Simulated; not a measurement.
Effect of the nuclear size on neutral rutherfordium, [Rn] 5f14 6d2 7s2. Method: Dirac Kohn-Sham, relativistic LDA (MacDonald-Vosko exchange, VWN5 correlation), spin-unpolarised, spherical densities, finite nucleus; open shells are shared between the two j in proportion to 2j + 1; Fermi nuclear charge, rms radius 5.95 fm; computed with a radial shooting solver on a logarithmic mesh with Libxc functionals. The rms radius is varied about that value; shifts are against it.

[
 {"rms radius (fm)": "4.8697", "total energy shift (eV)": "-398", "density at nucleus (e/bohr^3)": "1.962e+07", "1s1/2 shift (meV)": "-146000", "2s1/2 shift (meV)": "-28300", "6s1/2 shift (meV)": "-107", "6p1/2 shift (meV)": "-4.99", "7s1/2 shift (meV)": "-7.83", "7p1/2 (empty) shift (meV)": "1.36", "6d5/2 shift (meV)": "4.27"},
 {"rms radius (fm)": "5.7032", "total energy shift (eV)": "-93.6", "density at nucleus (e/bohr^3)": "1.739e+07", "1s1/2 shift (meV)": "-34400", "2s1/2 shift (meV)": "-6640", "6s1/2 shift (meV)": "-25.2", "6p1/2 shift (meV)": "-1.18", "7s1/2 shift (meV)": "-1.84", "7p1/2 (empty) shift (meV)": "0.320", "6d5/2 shift (meV)": "1.00"},
 {"rms radius (fm)": "5.9532", "total energy shift (eV)": "0", "density at nucleus (e/bohr^3)": "1.683e+07", "1s1/2 shift (meV)": "0.000", "2s1/2 shift (meV)": "0.000", "6s1/2 shift (meV)": "0.000", "6p1/2 shift (meV)": "0.000", "7s1/2 shift (meV)": "0.000", "7p1/2 (empty) shift (meV)": "0.000", "6d5/2 shift (meV)": "0.000"},
 {"rms radius (fm)": "6.1973", "total energy shift (eV)": "92.3", "density at nucleus (e/bohr^3)": "1.633e+07", "1s1/2 shift (meV)": "34000", "2s1/2 shift (meV)": "6550", "6s1/2 shift (meV)": "24.8", "6p1/2 shift (meV)": "1.17", "7s1/2 shift (meV)": "1.81", "7p1/2 (empty) shift (meV)": "-0.315", "6d5/2 shift (meV)": "-0.989"},
 {"rms radius (fm)": "7.0784", "total energy shift (eV)": "433", "density at nucleus (e/bohr^3)": "1.475e+07", "1s1/2 shift (meV)": "159000", "2s1/2 shift (meV)": "30700", "6s1/2 shift (meV)": "116", "6p1/2 shift (meV)": "5.55", "7s1/2 shift (meV)": "8.48", "7p1/2 (empty) shift (meV)": "-1.48", "6d5/2 shift (meV)": "-4.64"}
]

Slopes of the eigenvalues against <r^2> in GHz/fm^2, as finite differences over the two radii next to the reference (eigenvalue slopes, not the field-shift constants of lines): 1s1/2 2810000, 2s1/2 542000, 6s1/2 2060, 6p1/2 96.9, 7s1/2 150, 7p1/2 (empty) -26.1, 6d5/2 -81.9.

Run times: 5 timed runs behind this took 0.21 to 0.3 s of wall time each (median 0.25 s), on one thread (processor not recorded).
